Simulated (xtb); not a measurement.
C$_{2}$H$_{6}$Cd (SMILES [CH3][Cd][CH3]), singlet, geometry from GFN2-xTB (such geometries of metal compounds can be far from the true shape).

xtb was given this input:
```
$ xtb mol.xyz --gfn 2 --etemp 3000 --json

# file mol.xyz
9

Cd    -0.00835718     0.00677890    -0.00900274
C      1.72910751     0.26199186    -1.35527105
H      2.43873465    -0.55641231    -1.22735542
H      2.25222449     1.19548024    -1.14545569
H      1.42109834     0.27822144    -2.40093621
C     -1.68891978    -0.29459000     1.39856313
H     -2.21775363    -1.22344116     1.18258930
H     -2.40816231     0.52243229     1.33762517
H     -1.32612310    -0.34607892     2.42591211
```

Q: What does this run give for the dipole moment, HOMO-LUMO gap, partial charges in atom order, total energy (a free energy at this electronic temperature)?

A: 
```
Quantity                                                                                                                                  Value
-----------------------------------------------------------  ----------------------------------------------------------------------------------
dipole moment                                                                                                                            0.09 D
HOMO-LUMO gap                                                                                                                           3.98 eV
partial charges in atom order                                Cd1 0.31, C2 -0.24, H3 0.03, H4 0.03, H5 0.03, C6 -0.24, H7 0.03, H8 0.03, H9 0.03
total energy (a free energy at this electronic temperature)                                                                        -7.834149 Ha
```
